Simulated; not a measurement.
Input (revPBE/def2-TZVPD):

Input:
```yaml
crystal:
  periodic: [false, false, false]
  atoms:
    - {symbol: Sn, position_ang: [-0.00000000, -0.00000000, -0.28454779]}
    - {symbol: O, position_ang: [0.00000000, 0.00000000, 1.77842369]}
basis:
  gaussian:
    orbitals: def2-TZVPD
hamiltonian:
  xc: {name: revPBE}
magnetization: {spin_polarized: true, initial_magnetization: 2}
output: {forces: true}
```

End of the output:

```
WARN dft: RAYON_NUM_THREADS=1 ignored (pool sized by the plan → 1); use --threads N
Functional definition: revPBE
integrals: 0.02 GiB planned
588 factors; their error is unknown
mean field: 0.25 GiB planned
mean field evaluation 1: about -7864.3213 eV, gradient 5.4e1 eV
mean field evaluation 2: about -7643.3795 eV, gradient 1.5e2 eV
mean field evaluation 4: about -7876.4474 eV, gradient 1.7e1 eV
mean field evaluation 8: about -7877.5744 eV, gradient 1.4e-1 eV
mean field evaluation 16: about -7877.5678 eV, gradient 3.7e-5 eV
mean field evaluation 32: about -7877.2425 eV, gradient 3.7e0 eV
mean field evaluation 64: about -7877.3320 eV, gradient 2.4e-6 eV
mean field evaluation 96: about -7877.2770 eV, gradient 4.9e0 eV
mean field -7877.56778960 eV, -289.4952766605 hartree, gradient 8.4e-6 eV, S^2 2.006735; 11 other end points of the search recorded, 0 dependent functions left out
the calculation of the forces begins
reference -7877.56783742 eV, -289.4952784181 hartree; 16, 14 occupied and 80, 82 virtual orbitals, 588 factors
Total energy: -7877.56783742 eV, -289.4952784181 hartree
Atom 0 at    -0.000000    -0.000000    -0.284548 Å, force     0.000000    -0.000000    -0.375366 eV/Å
Atom 1 at     0.000000     0.000000     1.778424 Å, force    -0.000000     0.000000     0.375366 eV/Å
Dipole moment:     0.000000    -0.000000    -0.440288 e Å
```
